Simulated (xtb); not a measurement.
C3H11AlO, triplet, at a GFN2-xTB geometry (such geometries of metal compounds can be far from the true shape) (a higher spin typed on purpose: for a closed-shell molecule this is an excited state). Base run: GFN0-xTB (xtb).

Geometry (Å):
```xyz
16

Al     0.0581    -0.6886    -0.1448
C      1.2710     0.8780    -1.0649
H      2.3308     0.7475    -0.8961
H      0.9477     1.8587    -0.7304
H      1.0325     0.7380    -2.1117
C      1.4998    -0.2178     1.4713
H      1.7170     0.8083     1.7629
H      2.4206    -0.7215     1.1914
H      1.0412    -0.7521     2.3036
C     -1.4900    -0.3005    -1.4966
H     -1.7592     0.7407    -1.7204
H     -2.4112    -0.8099    -1.1875
H     -1.2017    -0.7552    -2.4492
O     -1.1998     0.4065     1.1933
H     -1.9719     0.7590     0.7410
H     -0.9877     0.9280     1.9739
```
Charge 0, spin multiplicity 3.
All else is at xtb's defaults.
Base energy -16.85686 Eh.

Variants of this job, named by their change:

```
change        ΔE vs base (kcal/mol)
------------  ---------------------
base                          0.000
etemp = 10                    0.000
acc = 1000                    0.000
acc = 30                      0.000
etemp = 5000                  -9.62
```
